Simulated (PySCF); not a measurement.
Isomers of C6H14N2.

All values: PBE0/pcSseg-1 (PySCF) at GFN2-xTB geometries, gas phase, one conformer each.

Problem. Rank by the highest Hirshfeld charge on any atom, lowest value first.
A. `[CH2:1]=[CH:2][CH2:3][N:4]([CH3:5])[N:6]([CH3:7])[CH3:8]` with C1–C2–C3–N4 -129°, C2–C3–N4–C5 71°, C3–N4–N6–C7 -48°
B. `[CH3:1][CH2:2][NH:3][N:4]1[CH2:5][CH2:6][CH2:7][CH2:8]1` with C1–C2–N3–N4 -173°, C2–N3–N4–C5 151°, N3–N4–C5–C6 123°, N4–C5–C6–C7 28°, C5–C6–C7–C8 -38°, C6–C7–C8–N4 36°
C. `[CH2:1]=[CH:2][CH2:3][N:4]([NH2:5])[CH:6]([CH3:7])[CH3:8]` with C1–C2–C3–N4 19°, C2–C3–N4–N5 74°, C3–N4–N5–H 45° and -74°, C3–N4–C6–C7 -70°
D. `[CH2:1]=[CH:2][N:3]([NH2:4])[C:5]([CH3:6])([CH3:7])[CH3:8]` with C1–C2–N3–N4 -12°, C2–N3–N4–H -45° and 73°

Solution. A (+0.046 e), B (+0.090 e), C (+0.102 e), D (+0.117 e).

Problem. Rank by HOMO–LUMO gap, highest first.
A. `[CH2:1]=[CH:2][CH2:3][N:4]([CH3:5])[NH:6][CH2:7][CH3:8]` with C1–C2–C3–N4 128°, C2–C3–N4–C5 165°, C3–N4–N6–C7 92°, N4–N6–C7–C8 175°
B. `[CH3:1][NH:2][N:3]1[CH2:4][CH2:5][CH2:6][CH2:7][CH2:8]1` with C1–N2–N3–C4 -150°, N2–N3–C4–C5 170°, N3–C4–C5–C6 59°, C4–C5–C6–C7 -56°, C5–C6–C7–C8 55°
C. `[CH2:1]=[CH:2][CH2:3][NH:4][NH:5][CH2:6][CH2:7][CH3:8]` with C1–C2–C3–N4 -127°, C2–C3–N4–N5 178°, C3–N4–N5–C6 83°, N4–N5–C6–C7 169°, N5–C6–C7–C8 -63°
D. `[CH3:1][CH2:2][NH:3][N:4]1[CH2:5][CH2:6][CH2:7][CH2:8]1` with C1–C2–N3–N4 -173°, C2–N3–N4–C5 151°, N3–N4–C5–C6 123°, N4–C5–C6–C7 28°, C5–C6–C7–C8 -38°, C6–C7–C8–N4 36°
E. `[CH2:1]=[CH:2][CH2:3][C@H:4]([NH2:5])[CH2:6][CH2:7][NH2:8]` with C1–C2–C3–C4 112°, C2–C3–C4–N5 -62°, C3–C4–N5–H -63° and 55°, C3–C4–C6–C7 -175°, C4–C6–C7–N8 -172°

Solution. B (7.95 eV), D (7.41 eV), E (6.87 eV), C (6.74 eV), A (6.60 eV).

Problem. Rank by the lowest Hirshfeld charge on any atom, highest value first.
A. `[CH3:1][CH2:2][CH2:3][NH:4][NH:5][CH:6]1[CH2:7][CH2:8]1` with C1–C2–C3–N4 74°, C2–C3–N4–N5 -177°, C3–N4–N5–C6 -83°, N4–N5–C6–C7 -141°
B. `[CH2:1]=[CH:2][CH2:3][C@H:4]([NH2:5])[CH2:6][CH2:7][NH2:8]` with C1–C2–C3–C4 112°, C2–C3–C4–N5 -62°, C3–C4–N5–H -63° and 55°, C3–C4–C6–C7 -175°, C4–C6–C7–N8 -172°
C. `[CH3:1][N:2]([CH3:3])[N:4]1[CH2:5][CH2:6][CH2:7][CH2:8]1` with C1–N2–N4–C5 149°, N2–N4–C5–C6 180°, N4–C5–C6–C7 -35°, C5–C6–C7–C8 13°, C6–C7–C8–N4 13°
D. `[CH2:1]=[CH:2][N:3]([CH2:4][CH2:5][CH3:6])[NH:7][CH3:8]` with C1–C2–N3–C4 159°, C2–N3–C4–C5 -74°, N3–C4–C5–C6 -178°, C2–N3–N7–C8 -91°
E. `[CH2:1]=[CH:2][CH2:3][N:4]([CH3:5])[N:6]([CH3:7])[CH3:8]` with C1–C2–C3–N4 -129°, C2–C3–N4–C5 71°, C3–N4–N6–C7 -48°

Solution. C (-0.083 e), E (-0.105 e), A (-0.122 e), D (-0.176 e), B (-0.245 e).

All values together:

```
         SMILES  μ (D)  HOMO (eV)  LUMO (eV)  lowest IAO charge (e)  highest IAO charge (e)  lowest Hirshfeld charge (e)  highest Hirshfeld charge (e)
C=CC[C@H](N)CCN   1.22      -6.55       0.32             -0.580 (N)              +0.244 (H)                   -0.245 (N)                    +0.107 (H)
  C=CCN(N)C(C)C   1.56      -6.30       0.32             -0.477 (N)              +0.256 (H)                   -0.173 (N)                    +0.102 (H)
     CCCN1CCCN1   1.71      -6.14       1.24             -0.419 (C)              +0.247 (H)                   -0.119 (C)                    +0.106 (H)
   CN(C)N1CCCC1   0.99      -5.96       1.35             -0.320 (C)              +0.157 (H)                   -0.083 (C)                    +0.045 (H)
  C=CCN(C)N(C)C   0.93      -6.12       0.36             -0.325 (C)              +0.158 (H)                   -0.105 (C)                    +0.046 (H)
C=CN(N)C(C)(C)C   0.48      -5.73       1.02             -0.471 (N)              +0.259 (H)                   -0.178 (C)                    +0.117 (H)
    C=CN(CCC)NC   0.54      -5.56       1.05             -0.445 (C)              +0.237 (H)                   -0.176 (C)                    +0.104 (H)
     CCCNNC1CC1   1.63      -6.52       1.44             -0.419 (C)              +0.244 (H)                   -0.122 (N)                    +0.101 (H)
      C=CCNNCCC   1.47      -6.51       0.22             -0.419 (C)              +0.252 (H)                   -0.124 (C)                    +0.103 (H)
     CNN1CCCCC1   1.21      -6.40       1.55             -0.323 (N)              +0.213 (H)                   -0.119 (N)                    +0.096 (H)
     CCNN1CCCC1   1.44      -6.07       1.34             -0.424 (C)              +0.203 (H)                   -0.122 (C)                    +0.090 (H)
    C=CCN(C)NCC   0.99      -6.33       0.26             -0.424 (C)              +0.210 (H)                   -0.122 (C)                    +0.093 (H)
```

Conformers: `[CH2:1]=[CH:2][CH2:3][C@H:4]([NH2:5])[CH2:6][CH2:7][NH2:8]` with C1–C2–C3–C4 112°, C2–C3–C4–N5 -62°, C3–C4–N5–H -63° and 55°, C3–C4–C6–C7 -175°, C4–C6–C7–N8 -172°; `[CH2:1]=[CH:2][CH2:3][N:4]([NH2:5])[CH:6]([CH3:7])[CH3:8]` with C1–C2–C3–N4 19°, C2–C3–N4–N5 74°, C3–N4–N5–H 45° and -74°, C3–N4–C6–C7 -70°; `[CH3:1][CH2:2][CH2:3][N:4]1[CH2:5][CH2:6][CH2:7][NH:8]1` with C1–C2–C3–N4 180°, C2–C3–N4–C5 175°, C3–N4–C5–C6 113°, N4–C5–C6–C7 -12°, C5–C6–C7–N8 29°, C6–C7–N8–N4 -36°; `[CH3:1][N:2]([CH3:3])[N:4]1[CH2:5][CH2:6][CH2:7][CH2:8]1` with C1–N2–N4–C5 149°, N2–N4–C5–C6 180°, N4–C5–C6–C7 -35°, C5–C6–C7–C8 13°, C6–C7–C8–N4 13°; `[CH2:1]=[CH:2][CH2:3][N:4]([CH3:5])[N:6]([CH3:7])[CH3:8]` with C1–C2–C3–N4 -129°, C2–C3–N4–C5 71°, C3–N4–N6–C7 -48°; `[CH2:1]=[CH:2][N:3]([NH2:4])[C:5]([CH3:6])([CH3:7])[CH3:8]` with C1–C2–N3–N4 -12°, C2–N3–N4–H -45° and 73°; `[CH2:1]=[CH:2][N:3]([CH2:4][CH2:5][CH3:6])[NH:7][CH3:8]` with C1–C2–N3–C4 159°, C2–N3–C4–C5 -74°, N3–C4–C5–C6 -178°, C2–N3–N7–C8 -91°; `[CH3:1][CH2:2][CH2:3][NH:4][NH:5][CH:6]1[CH2:7][CH2:8]1` with C1–C2–C3–N4 74°, C2–C3–N4–N5 -177°, C3–N4–N5–C6 -83°, N4–N5–C6–C7 -141°; `[CH2:1]=[CH:2][CH2:3][NH:4][NH:5][CH2:6][CH2:7][CH3:8]` with C1–C2–C3–N4 -127°, C2–C3–N4–N5 178°, C3–N4–N5–C6 83°, N4–N5–C6–C7 169°, N5–C6–C7–C8 -63°; `[CH3:1][NH:2][N:3]1[CH2:4][CH2:5][CH2:6][CH2:7][CH2:8]1` with C1–N2–N3–C4 -150°, N2–N3–C4–C5 170°, N3–C4–C5–C6 59°, C4–C5–C6–C7 -56°, C5–C6–C7–C8 55°; `[CH3:1][CH2:2][NH:3][N:4]1[CH2:5][CH2:6][CH2:7][CH2:8]1` with C1–C2–N3–N4 -173°, C2–N3–N4–C5 151°, N3–N4–C5–C6 123°, N4–C5–C6–C7 28°, C5–C6–C7–C8 -38°, C6–C7–C8–N4 36°; `[CH2:1]=[CH:2][CH2:3][N:4]([CH3:5])[NH:6][CH2:7][CH3:8]` with C1–C2–C3–N4 128°, C2–C3–N4–C5 165°, C3–N4–N6–C7 92°, N4–N6–C7–C8 175°.

Cost: 12 timed runs behind this (PBE0/pcSseg-1 NMR shielding; inputs of 22 atoms) took 23 s to 2.3 min of wall time each (median 76 s), on one thread of Arm Neoverse V1 or Arm Neoverse V2 (where recorded). Some hosts were shared with other jobs.
